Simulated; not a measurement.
The In1–Cl2 bond of InCl is stretched (multiplicity 1).


Correlated levels freeze the cores. Filled d and f shells under p-block atoms count as core.

The values were computed with an electronic-structure code. Values without a source in brackets are computed. In def2 rows elements past Kr take small-core potentials, without spin–orbit coupling.

FIC-MRCISD+Q on CASSCF(10,8)/def2-SVP, total energies (hartree):

| R (Å) | CASSCF | MRCISD | weight c² of the reference |
|---|---|---|---|
| 2.441 | -648.683423 | -648.832981 | 0.94214 |
| 4.272 | -648.568944 | -648.715053 | 0.94159 |
| 9.764 | -648.539405 | -648.682252 | 0.93846 |

Add the Davidson correction (E_MRCISD − E_CASSCF)(1 − c²)/c² and give the energies above the first point at the three levels.


Corrections (hartree): -0.009185, -0.009063, -0.009368. Above the first point (kcal/mol):
- R = 4.272 Å: CASSCF 71.8, MRCISD 74.0, with the correction 74.1
- R = 9.764 Å: CASSCF 90.4, MRCISD 94.6, with the correction 94.5
